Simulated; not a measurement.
Values are calculated unless marked as measured or tabulated.
Species: the bismuth ion Bi80+. Configuration: 1s1 2s1 3d1 (not the ground configuration).

Level of theory: scalar-relativistic Kohn-Sham, PBE, spin-polarised, spherical densities, finite nucleus; open shells are filled with parallel spins first (spin-orbit coupling, left out, can overturn this in heavy ions); Fermi nuclear charge, rms radius 5.5211 fm (a radial shooting solver on a logarithmic mesh with Libxc functionals).

Energy parts (eV):
total: -140753.60
kinetic: 172434.69
electron-nucleus: -314134.23
Hartree: 2173.37
exchange-correlation: -1227.43

Orbitals (lengths in bohr, moments of r in powers of bohr):
orbital,occ.,eigenvalue (eV),<r^2>
1s up,1,-102932.8,0.0003391
2s up,1,-25924.05,0.004722
3d up,1,-10058.35,0.01807

The highest occupied level is 3d up at -10058.3 eV. The electron density at the nucleus is 1.596e+06 e/bohr^3 (large components only). The density falls to 0.001 e/bohr^3 at r = 0.40 bohr.

Time and hardware: the run behind this took 0.05 s (wall time) on one thread (processor not recorded).
